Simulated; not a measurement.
The input (input.yaml):

```yaml
crystal:
  periodic: [false, false, false]
  atoms:
    - { symbol: Al, position_ang: [0.0, 0.0, 0.0] }
    - { symbol: "N", position_ang: [0.0, 0.0, 2.27] }
    - { symbol: H, position_ang: [-0.877, -0.2713, 2.8] }
    - { symbol: H, position_ang: [0.877, 0.2713, 2.8] }
    - { symbol: F, position_ang: [1.4635, 0.0, -0.845] }
    - { symbol: F, position_ang: [-1.4635, 0.0, -0.845] }
    - { symbol: Br, position_ang: [-0.339, 2.5493, 0.8545] }
    - { symbol: H, position_ang: [-0.1688, 1.2694, 2.0782] }
basis:
  gaussian: { orbitals: def2-SVP }
hamiltonian:
  xc: b3lyp
  dispersion: d4
relax:
  f_tol: 0.15
  max_steps: 25
  restrain:
    - { distance: [0, 6], at: 3.61, k: 30.0 }
    - { distance: [7, 1], at: 2.26, k: 30.0 }
    - { distance: [0, 1], at: 1.92, k: 30.0 }
    - { distance: [7, 6], at: 1.55, k: 30.0 }
```

Command:

```bash
$ dft run input.yaml --threads 2 --pin off --max-ram 3072MiB --backend cpu --events-out ev --progress --plain --runs-dir out
```

Hardware: 2 threads of Arm Neoverse V2, on a shared host.

**Question.** Roughly how long does this run take, and how much memory?

**Answer.** 20 s, with a peak of 0.25 GiB, for 7 ionic steps.
